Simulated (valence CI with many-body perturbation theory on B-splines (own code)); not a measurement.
Results of a calculation; reference values are marked as such.
## Ladder of approximations for Cf27+

Level of theory: relativistic CI+MBPT: three valence electrons over a frozen Dirac-Fock core [Xe] 4f14, radial functions for each j: 9 s, 9 p, 10 d, 8 f, 5 g, 3 h, 1 i, with the one-electron correlation potential Σ1, the two-electron term Σ2, the three-electron term Σ3, Breit, model QED; selected CI, second order for the rest (own B-spline code, finite nucleus).

No measured spectrum was set against this ion. As an estimate, large intervals hold to a few tenths of a per cent, small ones and those within an open d or f shell to about a per cent. Only levels of the ground parity were solved; by the run's estimate the other parity begins above the list, which can be wrong where configurations are misplaced.

Each rung adds one term. CI alone is the Dirac-Coulomb CI over the frozen core; QED comes last and gives the full result, which names the levels. Energies are above (5d3/2^3) J=3/2 on the same rung, in cm⁻¹.

Levels are named by their leading jj configuration (3d3/2^4 stands for four electrons in 3d with j = 3/2), which in mixed levels can hold well under half, so a name can repeat and another be missing. Letters in brackets count levels of one name in rising energy.

```tsv
Level	CI alone
(5d3/2^2 5d5/2) J=5/2 [a]	117187
(5d3/2^2 5d5/2) J=3/2	128772
(5d3/2^2 5d5/2) J=7/2	139707
(5d3/2^2 5d5/2) J=9/2	141224
(5d3/2^2 5d5/2) J=1/2	139800
(5d3/2^2 5d5/2) J=5/2 [b]	185749
(5d3/2 5d5/2^2) J=7/2 [a]	253143
(5d3/2 5d5/2^2) J=9/2	264038
(5d3/2 5d5/2^2) J=3/2 [a]	270724
(5d3/2 5d5/2^2) J=1/2	276505
(5d3/2 5d5/2^2) J=5/2 [a]	280798
(5d3/2 5d5/2^2) J=11/2	285203
(5d3/2 5d5/2^2) J=5/2 [b]	298444
(5d3/2 5d5/2^2) J=7/2 [b]	301047
(5d3/2 5d5/2^2) J=3/2 [b]	336794
(5d5/2^3) J=9/2	398501
```

(1) What do these energies become with core correlation, Breit and QED?

(2) How does the ionisation energy move along the ladder, and which term matters most?

Results:

(1) (5d3/2^2 5d5/2) J=5/2 [a] 117391 (+204); (5d3/2^2 5d5/2) J=3/2 128763 (-9); (5d3/2^2 5d5/2) J=7/2 138412 (-1295); (5d3/2^2 5d5/2) J=9/2 139258 (-1966); (5d3/2^2 5d5/2) J=1/2 139528 (-272); (5d3/2^2 5d5/2) J=5/2 [b] 184099 (-1650); (5d3/2 5d5/2^2) J=7/2 [a] 253346 (+203); (5d3/2 5d5/2^2) J=9/2 263318 (-720); (5d3/2 5d5/2^2) J=3/2 [a] 271429 (+705); (5d3/2 5d5/2^2) J=1/2 277157 (+653); (5d3/2 5d5/2^2) J=5/2 [a] 279542 (-1256); (5d3/2 5d5/2^2) J=11/2 282636 (-2567); (5d3/2 5d5/2^2) J=5/2 [b] 297145 (-1298); (5d3/2 5d5/2^2) J=7/2 [b] 298794 (-2253); (5d3/2 5d5/2^2) J=3/2 [b] 337006 (+212); (5d5/2^3) J=9/2 398660 (+159).

(2) CI alone 776.34, + Σ1 778.75, + Σ2 779.93, + Σ3 779.94, + Breit 779.38, + QED 779.46 eV. The largest step is Σ1, 2.40 eV. NIST lists 778 ± 4 eV (theoretical).

Run time: the run behind this needed 76 s of wall time on one thread of Arm Neoverse V1. The host was shared with other jobs, which can slow a run.
